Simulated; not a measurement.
C11H39O20Sn12⁺ (started as a model of: [(RSn)12O14(OH)6]2+, R = Me), relaxed as a singlet with RKS PBE-D4/def2-SVP, starting from the GFN1-xTB geometry. Force threshold 0.03 eV/Å.

In the def2 sets Sn takes a core potential; there is no spin–orbit coupling. Single mean-field runs in def2-SVP are fitted with def2-universal-jkfit.

Start:

Cartesian coordinates in Å:
```
Sn -3.615 -0.992 0.888
Sn -2.110 1.555 2.216
Sn -1.137 -1.315 2.948
Sn -0.046 2.931 0.269
Sn 1.602 -1.927 1.513
Sn -2.206 -1.273 -2.027
Sn -0.555 -3.193 -0.297
Sn -2.238 1.760 -1.566
Sn 1.638 1.100 2.081
Sn 2.777 0.731 -0.797
Sn 1.480 -1.776 -2.189
Sn 0.500 1.121 -2.926
O -1.590 -0.182 1.351
O -2.397 -2.464 -0.363
O -3.302 0.169 -1.051
O -2.063 2.516 0.309
O -0.045 2.181 2.213
O -0.265 -2.785 1.668
O 0.881 -0.560 2.910
O -0.303 2.624 -1.712
O 1.868 2.245 0.331
O 1.519 -2.745 -0.337
O 2.754 -0.329 1.007
O -0.501 -2.397 -2.252
O -1.442 0.389 -2.959
O 0.925 -0.020 -1.263
O -4.106 0.907 2.067
O -3.095 -2.074 2.831
O -1.686 0.475 4.066
O 3.481 -1.025 -1.822
O 2.482 1.911 -2.572
O 1.184 -0.627 -3.989
C -2.587 3.345 3.230
C -0.672 -2.412 4.690
C 0.149 5.010 0.488
C 2.912 -3.169 2.582
C -3.480 -2.082 -3.484
C -0.563 -5.281 -0.506
C -3.411 3.111 -2.664
C 3.048 1.910 3.406
C 4.740 1.463 -0.562
C 2.236 -3.415 -3.280
C 0.353 2.215 -4.720
H -4.805 1.221 2.625
H -3.575 -2.406 3.578
H -0.867 0.828 4.396
H 3.855 -1.593 -1.157
H 2.348 2.800 -2.262
H 0.414 -0.991 -4.413
H -2.045 3.315 4.158
H -2.256 4.140 2.587
H -3.652 3.353 3.376
H -0.576 -3.436 4.379
H 0.250 -2.008 5.065
H -1.491 -2.263 5.370
H 0.690 5.171 1.403
H 0.695 5.354 -0.372
H -0.845 5.419 0.528
H 2.936 -4.109 2.060
H 3.868 -2.676 2.574
H 2.513 -3.265 3.576
H -4.029 -1.257 -3.901
H -2.847 -2.557 -4.211
H -4.118 -2.783 -2.978
H -1.094 -5.493 -1.416
H 0.467 -5.586 -0.553
H -1.066 -5.674 0.359
H -3.328 4.059 -2.165
H -3.001 3.135 -3.657
H -4.416 2.730 -2.646
H 3.650 1.088 3.750
H 3.619 2.623 2.840
H 2.497 2.371 4.205
H 5.144 1.549 -1.554
H 4.657 2.414 -0.068
H 5.263 0.736 0.033
H 1.782 -3.362 -4.253
H 3.303 -3.286 -3.317
H 1.946 -4.298 -2.739
H 0.281 3.250 -4.437
H 1.251 1.999 -5.269
H -0.530 1.862 -5.222
```

```tsv
step	energy (eV)	largest force component (eV/Å)	SCF passes
1	-122881.8473	3.015	24
2	-122884.8412	0.704	27
3	-122886.8754	0.300	22
4	-122887.2018	0.534	22
5	-122887.2840	0.302	22
6	-122887.3260	0.229	22
7	-122887.3399	0.126	21
8	-122887.3472	0.206	22
9	-122887.3513	0.109	22
10	-122887.3545	0.112	22
11	-122887.3569	0.113	21
12	-122887.3592	0.103	21
13	-122887.3612	0.106	21
14	-122887.3633	0.060	22
15	-122887.3647	0.024	22
16	-122887.3655	0.078	21
17	-122887.3665	0.032	22
18	-122887.3671	0.021	21
19 (rejected)	-122887.3667	0.105	21
20	-122887.3678	0.010	21
21 (rejected)	-122887.3667	0.131	21
22	-122887.3682	0.012	22
```

Force components are those of the run's own axes.

End:

Cartesian coordinates in Å:
```
Sn -3.883 -1.074 0.904
Sn -2.221 1.682 2.328
Sn -1.179 -1.429 3.120
Sn 0.023 3.111 0.253
Sn 1.752 -2.051 1.570
Sn -2.330 -1.344 -2.198
Sn -0.677 -3.339 -0.235
Sn -2.412 1.841 -1.555
Sn 1.701 1.144 2.247
Sn 2.978 0.788 -0.819
Sn 1.545 -1.921 -2.312
Sn 0.493 1.214 -3.114
O -1.868 -0.232 1.534
O -2.506 -2.431 -0.410
O -3.353 0.090 -1.056
O -2.018 2.574 0.363
O -0.079 2.197 2.167
O -0.221 -2.786 1.729
O 0.870 -0.638 2.888
O -0.381 2.588 -1.720
O 1.910 2.203 0.398
O 1.419 -2.777 -0.352
O 2.745 -0.280 1.033
O -0.515 -2.429 -2.181
O -1.482 0.453 -2.916
O 1.134 -0.003 -1.491
O -4.185 1.074 1.867
O -3.041 -2.342 2.732
O -1.867 0.418 4.090
O 3.502 -1.031 -1.888
O 2.520 1.889 -2.636
O 1.208 -0.629 -4.043
C -2.657 3.490 3.429
C -0.650 -2.462 4.944
C 0.282 5.232 0.414
C 3.143 -3.312 2.603
C -3.524 -2.154 -3.785
C -0.752 -5.477 -0.372
C -3.667 3.231 -2.601
C 3.025 1.964 3.718
C 4.976 1.537 -0.531
C 2.298 -3.622 -3.398
C 0.284 2.363 -4.923
H -4.921 1.402 2.415
H -3.561 -2.650 3.498
H -1.419 0.768 4.883
H 4.268 -1.577 -1.632
H 2.803 2.812 -2.769
H 0.729 -0.986 -4.814
H -1.718 3.873 3.870
H -3.072 4.231 2.721
H -3.393 3.272 4.225
H -0.395 -3.505 4.680
H 0.223 -1.960 5.398
H -1.506 -2.448 5.644
H 0.972 5.445 1.251
H 0.699 5.615 -0.535
H -0.706 5.687 0.606
H 3.297 -4.231 2.010
H 4.096 -2.765 2.722
H 2.718 -3.562 3.593
H -3.799 -1.337 -4.477
H -2.932 -2.924 -4.312
H -4.432 -2.607 -3.347
H -1.174 -5.755 -1.355
H 0.275 -5.871 -0.267
H -1.396 -5.857 0.443
H -3.651 4.194 -2.059
H -3.276 3.358 -3.627
H -4.694 2.823 -2.629
H 3.511 1.136 4.265
H 3.783 2.581 3.201
H 2.437 2.591 4.414
H 5.540 1.436 -1.476
H 4.912 2.599 -0.230
H 5.457 0.947 0.271
H 1.448 -4.117 -3.903
H 3.041 -3.276 -4.140
H 2.764 -4.319 -2.677
H 0.128 3.423 -4.648
H 1.200 2.251 -5.532
H -0.596 1.986 -5.476
```

By distances, no bond broke or formed. The bond that changes most is Sn1–O28, from 2.28 to 2.38 Å (atoms count from 1).

The force fell under the threshold at step 15, but the optimiser went on and released 0.003 eV more. No frequencies were taken in this run, so the end may be a saddle point.

It took 1.9 min on 11 threads of AMD EPYC 7R13 on a shared host and a whole NVIDIA H100 80GB HBM3, peak host memory 1.7 GiB.
